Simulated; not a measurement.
# Which is lower?

The two ends of one reaction step of CH7AlO3, closed shell (PBE0-D4/def2-TZVP).

A:

```csv
atom,x (Å),y (Å),z (Å)
Al1,-0.6662,0.4579,0.2667
O2,-0.1483,-1.1354,0.1961
C3,0.5342,-1.8837,-0.7657
O4,-1.5224,0.9133,1.6520
O5,-0.4491,1.4300,-1.1063
H6,1.3123,1.0766,1.4750
H7,1.4731,1.3682,0.8002
H8,0.6769,-1.3353,-1.7047
H9,1.5216,-2.1757,-0.3900
H10,-0.0217,-2.8004,-0.9900
H11,-1.9111,1.7745,1.7837
H12,-0.7993,2.3104,-1.2171
```

B:

```
12
angstrom
Al -0.1580 1.1426 0.5450
O 0.8700 -0.3835 -0.1439
C 0.4251 -1.7423 -0.0684
O -1.6797 0.4083 0.8535
O 0.0665 1.9065 -0.9973
H 1.0121 -0.0984 -1.0583
H 0.6304 1.6713 1.8118
H -0.5229 -1.8689 -0.5912
H 1.1923 -2.3964 -0.4836
H 0.2796 -1.9659 0.9854
H -2.4101 0.4997 0.2453
H 0.2948 2.8274 -1.0982
```

Basis: def2-TZVPP; cores frozen in the correlated methods. B3LYP uses VWN-RPA correlation.

(1) Which structure is lower at CCSD(T), and by how much? (Judge from chemistry; the value comes from the calculation.)

(2) Do the other methods give the same order? (Judge from chemistry; the calculation decides.)

No T1 diagnostic of these runs exceeds 0.012.

## Answers

(1) The calculation gives: A, by 9.7 kJ/mol (electronic energy, against the other). By their contacts, A is a complex of CH₅AlO₃ ([CH3][O][Al]([OH])[OH]) + H₂ and B is CH₇AlO₃ ([CH3][OH][AlH]([OH])[OH]).

(2) The calculation gives: Not all: SPW92 gives the other order.

| method | E(B) − E(A) (kJ/mol) |
| --- | --- |
| SPW92 | -3.7 |
| PBE-D4 | 13.0 |
| BLYP-D4 | 21.1 |
| r2SCAN-D4 | 14.1 |
| B97M-V | 0.3 |
| PBE0-D4 | 7.3 |
| B3LYP-D4 | 15.2 |
| r2SCAN0-D4 | 9.4 |
| BHLYP-D4 | 8.3 |
| CAM-B3LYP-D4 | 9.2 |
| wB97X-V | 7.7 |
| wB97M-V | 8.8 |
| B2PLYP | 15.5 |
| PBE-QIDH | 7.8 |
| RPA on PBE | 8.9 |
| HF | 6.8 |
| MP2 | 16.6 |
| CCSD | 8.8 |
| CCSD(T) | 9.7 |

Labels in which every atom is bracketed show which atoms are joined, not bond orders.

For scale, one of the runs: CCSD(T)/def2-TZVPP, 264 basis functions, launched by `dft run in.yaml --threads 8 --pin off --events-out ev --progress --plain --max-ram 19148MiB`. Time: 100 s of wall clock on 8 CPU threads of an Arm Neoverse V2; the host was shared. Peak host memory: 6.7 GiB.
